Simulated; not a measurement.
Values are calculated unless marked as measured or tabulated.
Species: the fermium ion Fm58+. Configuration: [Kr] 4d6. Level of theory: Dirac Kohn-Sham, relativistic LDA (MacDonald-Vosko exchange, VWN5 correlation), spin-unpolarised, spherical densities, finite nucleus; open shells fill j = l - 1/2 first; Fermi nuclear charge, rms radius 5.89 fm (estimated from 0.836 A^(1/3) + 0.57 fm) (a radial shooting solver on a logarithmic mesh with Libxc functionals).

Normalised radial functions P(r) = r R(r) (large component), r in bohr:

r	4s1/2	4p1/2	4p3/2
0.0008291	0.3716	0.0795	0.0068
0.0009424	0.4000	0.0886	0.0086
0.001063	0.4278	0.0981	0.0106
0.001208	0.4583	0.1095	0.0134
0.001373	0.4896	0.1223	0.0169
0.00156	0.5212	0.1368	0.0212
0.001759	0.5507	0.1522	0.0262
0.001999	0.5815	0.1707	0.0329
0.002272	0.6107	0.1918	0.0411
0.002562	0.6360	0.2141	0.0507
0.002911	0.6594	0.2411	0.0632
0.003309	0.6778	0.2717	0.0786
0.003761	0.6897	0.3065	0.0974
0.00424	0.6931	0.3432	0.1188
0.004819	0.6865	0.3871	0.1463
0.005477	0.6670	0.4363	0.1794
0.006225	0.6321	0.4909	0.2190
0.007019	0.5833	0.5471	0.2626
0.007978	0.5116	0.6119	0.3168
0.009067	0.4179	0.6811	0.3794
0.01031	0.3007	0.7530	0.4504
0.01162	0.1696	0.8210	0.5244
0.01321	0.0083	0.8909	0.6098
0.01501	-0.1714	0.9536	0.6997
0.01692	-0.3507	1.0003	0.7846
0.01923	-0.5442	1.0303	0.8704
0.02186	-0.7267	1.0309	0.9437
0.02484	-0.8811	0.9921	0.9947
0.02801	-0.9825	0.9111	1.0117
0.03184	-1.0237	0.7682	0.9844
0.03618	-0.9759	0.5612	0.8974
0.04113	-0.8234	0.2893	0.7395
0.04637	-0.5800	-0.0179	0.5216
0.0527	-0.2212	-0.3838	0.2169
0.0599	0.2125	-0.7585	-0.1483
0.06753	0.6435	-1.0785	-0.5192
0.07676	1.0641	-1.3351	-0.9018
0.08724	1.3646	-1.4480	-1.2128
0.09915	1.4652	-1.3673	-1.3859
0.1118	1.3250	-1.0900	-1.3692
0.1271	0.9079	-0.5846	-1.1236
0.1444	0.2523	0.0885	-0.6426
0.1641	-0.5433	0.8359	0.0238
0.1851	-1.2876	1.4942	0.7281
0.2103	-1.9305	2.0308	1.4364
0.239	-2.2943	2.3028	1.9662
0.2717	-2.3239	2.2752	2.2169
0.3063	-2.0782	2.0110	2.1712
0.3482	-1.6267	1.5680	1.8695
0.3957	-1.1159	1.0791	1.4148
0.4461	-0.6905	0.6733	0.9649
0.5071	-0.3575	0.3536	0.5585
0.5763	-0.1568	0.1581	0.2765
0.655	-0.0572	0.0591	0.1151
0.7385	-0.0184	0.0196	0.0425
0.8394	-0.0044	0.0048	0.0119
0.954	-0.0008	0.0009	0.0026
1.084	-0.0001	0.0001	0.0004
1.222	0.0000	0.0000	0.0001
1.389	0.0000	0.0000	0.0000

4s1/2: eigenvalue -4675.2 eV, 3 radial nodes at r = 0.0133, 0.0564, 0.151 bohr, <r> = 0.261 bohr, 90 % of the charge inside 0.372 bohr. 4p1/2: eigenvalue -4499.8 eV, 2 radial nodes at r = 0.0461, 0.142 bohr, <r> = 0.256 bohr, 90 % of the charge inside 0.368 bohr. 4p3/2: eigenvalue -4041.9 eV, 2 radial nodes at r = 0.0570, 0.163 bohr, <r> = 0.285 bohr, 90 % of the charge inside 0.408 bohr.

Time and hardware: the run behind this needed 0.09 s of wall time on one thread (processor not recorded).
